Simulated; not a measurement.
A nudged elastic band was laid between two geometries of CH6BN + ClH (11 atoms, charge 0, multiplicity 1).

The calculation used RKS r2SCAN-D4/def2-SVP.

```json
{
 "movable images": "5",
 "climbing image": "yes",
 "spring": "5.0 eV/Å²",
 "optimiser": "quadratic models (default)",
 "start path": "through a guess of the saddle point",
 "force threshold": "0.05 eV/Å",
 "iteration limit": "60",
 "end points": "relaxed"
}
```

First end point:

```xyz
11
Properties=species:S:1:pos:R:3
B 0.081 -0.322 0.212
N 0.068 -0.152 1.612
H -0.743 -0.356 2.187
H 0.914 0.006 2.153
C 1.383 -0.107 -0.629
H 1.587 -0.990 -1.258
H 1.229 0.727 -1.337
H 2.284 0.114 -0.034
H -0.976 -0.610 -0.306
Cl -0.474 3.055 0.960
H -0.298 1.797 1.275
```

Last end point:

```xyz
11
Properties=species:S:1:pos:R:3
B -0.010 0.602 0.095
N -0.029 0.138 1.671
H -0.084 -0.879 1.769
H 0.819 0.466 2.143
C 1.311 0.006 -0.578
H 1.324 -1.100 -0.586
H 1.373 0.325 -1.631
H 2.240 0.354 -0.090
H -1.075 0.215 -0.359
Cl 0.014 2.478 0.248
H -0.828 0.558 2.153
```

**Question.** What changes between the two ends?

**Answer.** Bonds broken: Cl10–H11. Bonds formed: B1–Cl10, N2–H11. CH6BN + ClH becomes CH7BClN.

**Question.** Give the energies along the band, and the barrier.

**Answer.** It converged. The highest image is number 2 of 0 to 6, 0.48 eV above the first end and 1.07 eV above the last; the last end lies 0.59 eV below the first. A vibrational analysis at the climbing image gives one clearly imaginary mode, 853i cm⁻¹: a first-order saddle point. The orbitals stay closed-shell, which can raise the energy where a bond breaks towards radicals; this wasn't checked here.

| image | path coordinate (Å) | energy (eV) | Cl10–H11 (Å) | B1–Cl10 (Å) | N2–H11 (Å) |
| --- | --- | --- | --- | --- | --- |
| 0 | 0.00 | 0.00 | 1.31 | 3.50 | 2.01 |
| 1 | 0.74 | 0.04 | 1.32 | 3.19 | 1.90 |
| 2 | 1.48 | 0.48 | 1.56 | 2.56 | 1.29 |
| 3 | 2.09 | -0.21 | 1.99 | 2.05 | 1.05 |
| 4 | 2.69 | -0.51 | 2.49 | 1.89 | 1.02 |
| 5 | 3.30 | -0.56 | 2.64 | 1.88 | 1.02 |
| 6 | 3.91 | -0.59 | 2.83 | 1.88 | 1.02 |

**Question.** What is the geometry of the highest image?

**Answer.** 
```xyz
11
Properties=species:S:1:pos:R:3:forces:R:3
B -0.004 0.058 0.160 0.00 -0.04 0.01
N 0.046 0.045 1.667 -0.01 0.02 0.00
H -0.726 -0.387 2.171 0.00 0.00 0.00
H 0.942 -0.152 2.112 0.00 0.00 0.00
C 1.341 0.016 -0.626 0.01 0.00 0.00
H 1.620 -1.048 -0.766 -0.01 0.00 0.00
H 1.252 0.453 -1.630 0.00 0.00 0.00
H 2.174 0.510 -0.101 0.00 0.00 0.00
H -1.078 -0.207 -0.315 -0.01 0.02 -0.01
Cl -0.368 2.553 0.614 0.00 -0.02 0.00
H -0.145 1.320 1.549 0.00 0.00 0.00
```

**Question.** What are the harmonic wavenumbers there?

**Answer.** 853i, 155, 172, 312, 344, 424, 499, 688, 751, 793, 842, 955, 1032, 1106, 1235, 1279, 1339, 1400, 1417, 1445, 1580, 2652, 3012, 3106, 3158, 3522, 3631 cm⁻¹.

Run time: 98 s on 4 threads of Arm Neoverse V1, on a shared host, peak memory 0.16 GiB.
